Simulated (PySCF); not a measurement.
How the electrostatic solvation energy scales with the dielectric constant

System: GeI, charge +1, singlet, geometry from GFN2-xTB (a state made from the parent by changing its charge) (core potentials on I). Level: M062X/def2-SVP in PySCF. Sums are taken with unrounded values, so a last digit can differ.

IEF-PCM at a fixed geometry gives E(solvent) - E(gas) = -58.47 kcal/mol in methanol (ε = 32.613). Other solvents: 2-propanol (ε = 19.264), tetrahydrofuran (ε = 7.4257), chloroform (ε = 4.7113), toluene (ε = 2.3741).

Q: Estimate the other solvents by scaling with f(ε) = 1 - 1/ε (Born, for a charge).

A: f = 0.9693 for methanol; each estimate is -58.47 × f(ε)/0.9693.
| solvent | f(ε) | estimate (kcal/mol) | IEF-PCM run (kcal/mol) |
|---|---|---|---|
| 2-propanol | 0.9481 | -57.19 | -57.15 |
| tetrahydrofuran | 0.8653 | -52.19 | -52.03 |
| chloroform | 0.7877 | -47.51 | -47.27 |
| toluene | 0.5788 | -34.91 | -34.56 |
A sphere with this energy has the Born radius q²f/(2|ΔE|) = 2.75 Å. Cavity and dispersion terms are in neither column.
